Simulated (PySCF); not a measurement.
Isomers of C8H15P, one GFN2-xTB conformer each. Single-point energies are computed at PBE0/pcSseg-1 (PySCF, gas phase, no added dispersion term), electronic only.

```
                 SMILES  GFN2-xTB relative energy (kJ/mol)
         CC#CP(CC)C(C)C                              155.4
      C=C/C=P/CC(C)(C)C                              126.0
C=CP1[C@H](C)CC[C@@H]1C                               58.2
         C=CC1CCP(C)CC1                               44.4
       CC1=C(C(C)C)PCC1                                0.0
         C#CCP(CC)C(C)C                              183.3
       CC1=C(C(C)C)CPC1                                2.0
         CCP(C)C1=CCCC1                               37.8
```

Conformers: `[CH3:1][C:2]#[C:3][P:4]([CH2:5][CH3:6])[CH:7]([CH3:8])[CH3:9]` with C3–P4–C5–C6 -69°, C3–P4–C7–C8 68°; `[CH2:1]=[CH:2]/[CH:3]=[P:4]/[CH2:5][C:6]([CH3:7])([CH3:8])[CH3:9]` with C1–C2–C3–P4 180°, C3–P4–C5–C6 180°; `[CH2:1]=[CH:2][P:3]1[C@H:4]([CH3:5])[CH2:6][CH2:7][C@@H:8]1[CH3:9]` with C1–C2–P3–C4 114°, C2–P3–C4–C5 -127°, P3–C4–C6–C7 -35°, C4–C6–C7–C8 48°, C6–C7–C8–C9 82°; `[CH2:1]=[CH:2][CH:3]1[CH2:4][CH2:5][P:6]([CH3:7])[CH2:8][CH2:9]1` with C1–C2–C3–C4 119°, C2–C3–C4–C5 -177°, C3–C4–C5–P6 -66°, C4–C5–P6–C7 160°, C5–P6–C8–C9 -60°; `[CH3:1][C:2]1=[C:3]([CH:4]([CH3:5])[CH3:6])[PH:7][CH2:8][CH2:9]1` with C2–C3–C4–C5 110°, C2–C3–P7–C8 -14°, C3–P7–C8–C9 25°, P7–C8–C9–C2 -29°, C1–C2–C9–C8 -160°; `[CH:1]#[C:2][CH2:3][P:4]([CH2:5][CH3:6])[CH:7]([CH3:8])[CH3:9]` with C2–C3–P4–C5 -51°, C3–P4–C5–C6 -71°, C3–P4–C7–C8 65°; `[CH3:1][C:2]1=[C:3]([CH:4]([CH3:5])[CH3:6])[CH2:7][PH:8][CH2:9]1` with C2–C3–C4–C5 105°, C2–C3–C7–P8 -18°, C3–C7–P8–C9 23°, C7–P8–C9–C2 -23°, C1–C2–C9–P8 -164°; `[CH3:1][CH2:2][P:3]([CH3:4])[C:5]1=[CH:6][CH2:7][CH2:8][CH2:9]1` with C1–C2–P3–C4 48°, C2–P3–C5–C6 124°, C5–C6–C7–C8 -14°, C6–C7–C8–C9 20°, C7–C8–C9–C5 -20°, P3–C5–C9–C8 -162°.

**Question.** What does PBE0/pcSseg-1 give for the same structures?

**Answer.** 
```json
{"SMILES": "CC1=C(C(C)C)CPC1", "PBE0/pcSseg-1 E (Eh)": "-654.65751", "PBE0/pcSseg-1 (kJ/mol)": "0.0", "GFN2-xTB (kJ/mol)": "2.0", "point group": "C1"}
{"SMILES": "CC1=C(C(C)C)PCC1", "PBE0/pcSseg-1 E (Eh)": "-654.65636", "PBE0/pcSseg-1 (kJ/mol)": "3.0", "GFN2-xTB (kJ/mol)": "0.0", "point group": "C1"}
{"SMILES": "CCP(C)C1=CCCC1", "PBE0/pcSseg-1 E (Eh)": "-654.65332", "PBE0/pcSseg-1 (kJ/mol)": "11.0", "GFN2-xTB (kJ/mol)": "37.8", "point group": "C1"}
{"SMILES": "C=CC1CCP(C)CC1", "PBE0/pcSseg-1 E (Eh)": "-654.65210", "PBE0/pcSseg-1 (kJ/mol)": "14.2", "GFN2-xTB (kJ/mol)": "44.4", "point group": "Cs"}
{"SMILES": "C=CP1[C@H](C)CC[C@@H]1C", "PBE0/pcSseg-1 E (Eh)": "-654.64514", "PBE0/pcSseg-1 (kJ/mol)": "32.5", "GFN2-xTB (kJ/mol)": "58.2", "point group": "C1"}
{"SMILES": "C=C/C=P/CC(C)(C)C", "PBE0/pcSseg-1 E (Eh)": "-654.62136", "PBE0/pcSseg-1 (kJ/mol)": "94.9", "GFN2-xTB (kJ/mol)": "126.0", "point group": "Cs"}
{"SMILES": "CC#CP(CC)C(C)C", "PBE0/pcSseg-1 E (Eh)": "-654.60925", "PBE0/pcSseg-1 (kJ/mol)": "126.7", "GFN2-xTB (kJ/mol)": "155.4", "point group": "C1"}
{"SMILES": "C#CCP(CC)C(C)C", "PBE0/pcSseg-1 E (Eh)": "-654.59611", "PBE0/pcSseg-1 (kJ/mol)": "161.2", "GFN2-xTB (kJ/mol)": "183.3", "point group": "C1"}
```

GFN2-xTB puts CC1=C(C(C)C)PCC1 lowest instead; measured from each level's own lowest isomer, the values differ by up to 31.1 kJ/mol (C=C/C=P/CC(C)(C)C: 126.0 against 94.9). As drawn, the lowest has a C=C bond outside aromatic rings, which the highest lacks; the highest has a C≡C bond, which the lowest lacks. Neighbours about 10 kJ/mol apart or less (CC1=C(C(C)C)CPC1 and CC1=C(C(C)C)PCC1; CC1=C(C(C)C)PCC1 and CCP(C)C1=CCCC1; CCP(C)C1=CCCC1 and C=CC1CCP(C)CC1) can change places with a better method, another conformer or zero-point energy.

**Question.** Which frontier levels, dipoles and rotational constants go with these structures?

**Answer.** 
```
                 SMILES  HOMO (eV, PBE0/pcSseg-1)  LUMO (eV)  dipole (D)       A, B, C (MHz)
       CC1=C(C(C)C)CPC1                     -6.46       0.55        1.70   1881, 1019, 791.5
       CC1=C(C(C)C)PCC1                     -6.36       0.31        1.72   1756, 1190, 860.3
         CCP(C)C1=CCCC1                     -6.09       0.32        1.32  2200, 921.4, 826.9
         C=CC1CCP(C)CC1                     -6.52       0.46        1.13  3344, 750.5, 677.5
C=CP1[C@H](C)CC[C@@H]1C                     -6.59      -0.08        1.36   1637, 1215, 915.0
      C=C/C=P/CC(C)(C)C                     -6.39      -1.91        1.20  3633, 543.4, 528.5
         CC#CP(CC)C(C)C                     -6.37       0.42        1.66  1492, 977.5, 641.3
         C#CCP(CC)C(C)C                     -6.65       0.74        0.82   1493, 1153, 835.6
```

**Question.** As an exercise, what shares would exp(−E/RT) give at 500 K from these electronic energies alone (no entropy, no degeneracies)?

**Answer.** RT = 4.157 kJ/mol: CC1=C(C(C)C)CPC1 62.9 %, CC1=C(C(C)C)PCC1 30.5 %, CCP(C)C1=CCCC1 4.5 %, C=CC1CCP(C)CC1 2.1 %, C=CP1[C@H](C)CC[C@@H]1C under 0.1 %, C=C/C=P/CC(C)(C)C under 0.1 %, CC#CP(CC)C(C)C under 0.1 %, C#CCP(CC)C(C)C under 0.1 %.

Cost: 8 timed runs behind this (PBE0/pcSseg-1 NMR shielding; inputs of 24 atoms) took 51 s to 3.4 min of wall time each (median 81 s), on one thread of various Arm Neoverse and Intel Xeon processors (where recorded). Some hosts were shared, so the times are rough.
